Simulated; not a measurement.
Start from `BC[SiH2]CF` and change one atom or group to get `FC[SiH2][SiH2]F`.

PBE0-D4/def2-TZVP geometries, multiplicity 1. Each molecule was computed in one conformer, which needn't be the lowest.

```
                                          property  `BC[SiH2]CF`
    zero-point energy (PBE0-D4/def2-TZVP) / kJ/mol         248.5
    size of the dipole moment (PBE/def2-TZVPP) / D          1.48
             HOMO energy (ωB97M-V/def2-TZVPP) / eV        -10.85
               LUMO energy (B3LYP/def2-TZVPP) / eV         -1.60
size of the dipole moment (ωB97M-V/def2-TZVPP) / D          1.43
                 LUMO energy (PBE/def2-TZVPP) / eV         -2.34
```

What does the change do to each property? (Estimate.)

The program gave:
```
                                          property  `FC[SiH2][SiH2]F`  shift
    zero-point energy (PBE0-D4/def2-TZVP) / kJ/mol              175.7  -72.8
    size of the dipole moment (PBE/def2-TZVPP) / D               1.58   0.10
             HOMO energy (ωB97M-V/def2-TZVPP) / eV             -10.35   0.50
               LUMO energy (B3LYP/def2-TZVPP) / eV              -0.89   0.71
size of the dipole moment (ωB97M-V/def2-TZVPP) / D               1.73   0.30
                 LUMO energy (PBE/def2-TZVPP) / eV              -1.56   0.78
```

With PBE0 the HOMO rises by 0.30 eV and the LUMO rises by 0.68 eV, so the gap widens by about 0.38 eV. PBE moves the HOMO by 0.13 eV and ωB97M-V by 0.50 eV. The zero-point energy changes by -72.8 kJ/mol with -6 modes. Dipoles are sizes alone; their direction can turn.

B3LYP here is the variant with VWN-RPA as its local correlation; programs differ in this.

Wall times of runs on species here (11 to 13 atoms): PBE0-D4/def2-TZVPP single point (2 runs), 3 to 5.5 s each; B97M-V/def2-TZVPP single point (2 runs), 10 to 17 s each; wB97M-V/def2-TZVPP single point (2 runs), 11 to 20 s each; PBE0-D4/def2-TZVP relaxation (2 runs), 43 to 61 s each; PBE0-D4/def2-TZVP vibrational analysis (2 runs), 2.5 to 3.8 min each. They ran on 4 threads of Arm Neoverse N1 or Arm Neoverse V2. The hosts were shared with other jobs. The program was a development build.
